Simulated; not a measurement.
Neutral copernicium, 112 electrons, occupied as [Rn] 5f14 6d9 7s2 7p1 (a chosen configuration; the ground configuration is not known).

Calculated with a radial shooting solver on a logarithmic mesh with Libxc functionals: scalar-relativistic Kohn-Sham, BLYP, spin-polarised, spherical densities, finite nucleus; open shells are filled with parallel spins first (spin-orbit coupling, left out, can overturn this in heavy ions); Fermi nuclear charge, rms radius 6.07 fm (estimated from 0.836 A^(1/3) + 0.57 fm).

Energy parts (eV):
| part | energy |
|---|---|
| total | -1276498.00 |
| kinetic | 1689146.50 |
| electron-nucleus | -3401484.54 |
| Hartree | 454453.65 |
| exchange-correlation | -18613.61 |

Orbitals (lengths in bohr, moments of r in powers of bohr; <r^-3> diverges for s and p1/2):
orbital  occ.  eigenvalue (eV)  <r^-3>      <r^2>   <1/r>
1s up       1        -192164.5       -  0.0001406   187.1
1s down     1        -192164.5       -  0.0001406   187.1
2s up       1        -39116.77       -   0.002044   44.17
2s down     1        -39116.73       -   0.002044   44.17
2p up       3        -29395.16  116200   0.002130   31.38
2p down     3        -29395.12  116200   0.002130   31.38
3s up       1        -10479.41       -    0.01331   15.73
3s down     1        -10479.39       -    0.01331   15.73
3p up       3        -7885.996   30570    0.01600   12.28
3p down     3        -7885.977   30570    0.01600   12.28
3d up       5        -6309.539    2682    0.01368   11.04
3d down     5        -6309.509    2682    0.01368   11.04
4s up       1        -2989.177       -    0.05948   6.875
4s down     1        -2989.141       -    0.05948   6.875
4p up       3        -2150.139    8872    0.07542   5.581
4p down     3        -2150.107    8872    0.07542   5.581
4d up       5        -1550.476   734.0    0.08140   4.990
4d down     5        -1550.438   734.0    0.08140   4.990
4f up       7        -993.6332   172.2    0.07361   4.629
4f down     7        -993.5968   172.2    0.07360   4.629
5s up       1        -773.3536       -     0.2295   3.256
5s down     1        -773.2705       -     0.2295   3.256
5p up       3        -494.2087    2533     0.3087   2.659
5p down     3        -494.1348    2533     0.3087   2.659
5d up       5        -276.1387   184.9     0.3969   2.269
5d down     5        -276.0644   184.9     0.3968   2.269
6s up       1        -140.1439       -     0.9567   1.477
6s down     1        -139.8708       -     0.9550   1.479
5f up       7         -76.8897   31.39     0.5853   1.828
5f down     7         -76.7611   31.43     0.5841   1.830
6p up       3         -65.5388   503.0      1.515   1.132
6p down     3         -65.0643   505.2      1.511   1.134
7s up       1         -12.0205       -      6.355  0.5383
6d up       5         -11.7819   20.63      3.340  0.7652
7s down     1         -11.4255       -      6.396  0.5370
6d down     4         -11.1685   20.70      3.343  0.7657
7p up       1          -2.3221   27.59      19.60  0.3084

The highest occupied level is 7p up at -2.322 eV. Summed over all electrons, <r^2> = 90.57 bohr^2, which gives a Langevin (diamagnetic) susceptibility term of -71.7 x 10^-6 cm^3/mol. The spin density at the nucleus is -28.70 e/bohr^3 (1s -0.95, 2s -3.21, 3s 1.64, 4s 2.34, 5s -0.15, 6s -40.12, 7s 11.75). The electron density at the nucleus is 4.056e+07 e/bohr^3 (large components only).

Run time: the run behind this took 0.39 s of wall time on one thread (processor not recorded).
